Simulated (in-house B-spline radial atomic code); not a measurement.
Successive ionisation energies of polonium; each step leads to the configuration of the next row (after the last: [Kr] 4d10 4f5/2(3)). Dirac energy differences include first-order Breit, QED and recoil terms. NIST's values go from ground level to ground level; the uncertainty of those that are theory runs from under 0.1 % in few-electron ions to several per cent in heavy many-electron ones. Computed with an all-electron radial atomic-structure program (B-spline basis): Dirac-Hartree-Fock, jj configuration that fills j = l - 1/2 first, finite nuclei.

A number in brackets counts the electrons of a j subshell.

```tsv
ion	configuration	ionisation energy (eV)	tabulated value (eV)	tabulated kind	computed minus tabulated (eV)	highest orbital	largest mean radius (bohr)
Po19+	[Kr] 4d10 4f14 5s2 5p1/2(2) 5p3/2(1)	482.7	502	tabulated theory	-19.3	5p3/2	0.8407
Po20+	[Kr] 4d10 4f14 5s2 5p1/2(2)	544.3	560	tabulated theory	-15.7	5p1/2	0.77977
Po21+	[Kr] 4d10 4f14 5s2 5p1/2(1)	574.7	590	tabulated theory	-15.3	5p1/2	0.7724
Po22+	[Kr] 4d10 4f14 5s2	?	?	tabulated theory	?	?	?
Po23+	[Kr] 4d10 4f14 5s1	682.1	700	tabulated theory	-17.9	5s1/2	0.73674
Po24+	[Kr] 4d10 4f14	782.6	740	tabulated theory	42.6	4f7/2	0.40943
Po25+	[Kr] 4d10 4f5/2(6) 4f7/2(7)	834.0	800	tabulated theory	34.0	4f7/2	0.40661
Po26+	[Kr] 4d10 4f5/2(6) 4f7/2(6)	886.5	870	tabulated theory	16.5	4f7/2	0.40378
Po27+	[Kr] 4d10 4f5/2(6) 4f7/2(5)	940.1	930	tabulated theory	10.1	4f7/2	0.40095
Po28+	[Kr] 4d10 4f5/2(6) 4f7/2(4)	994.9	990	tabulated theory	4.9	4f7/2	0.39813
Po29+	[Kr] 4d10 4f5/2(6) 4f7/2(3)	1050.7	1060	tabulated theory	-9.3	4f7/2	0.39531
Po30+	[Kr] 4d10 4f5/2(6) 4f7/2(2)	1107.7	1120	tabulated theory	-12.3	4f7/2	0.39251
Po31+	[Kr] 4d10 4f5/2(6) 4f7/2(1)	?	?	tabulated theory	?	?	?
Po32+	[Kr] 4d10 4f5/2(6)	1239.0	1250	tabulated theory	-11.0	4f5/2	0.38695
Po33+	[Kr] 4d10 4f5/2(5)	?	?	tabulated theory	?	?	?
Po34+	[Kr] 4d10 4f5/2(4)	1360.9	1380	tabulated theory	-19.1	4f5/2	0.38102
```

Task: Fill in the row of Po22+.

Result: ionisation energy (eV): 650.0; tabulated value (eV): 670; computed minus tabulated (eV): -20.0; highest orbital: 5s1/2; largest mean radius (bohr): 0.74277.

Task: Fill in the row of Po31+.

Result: ionisation energy (eV): 1165.7; tabulated value (eV): 1180; computed minus tabulated (eV): -14.3; highest orbital: 4f7/2; largest mean radius (bohr): 0.38972.

Task: Fill in the row of Po33+.

Result: ionisation energy (eV): 1299.4; tabulated value (eV): 1320; computed minus tabulated (eV): -20.6; highest orbital: 4f5/2; largest mean radius (bohr): 0.38397.

Time and hardware: 17 timed runs behind this needed 0.51 to 1.5 s of wall time each (median 0.91 s), on one thread (processor not recorded).
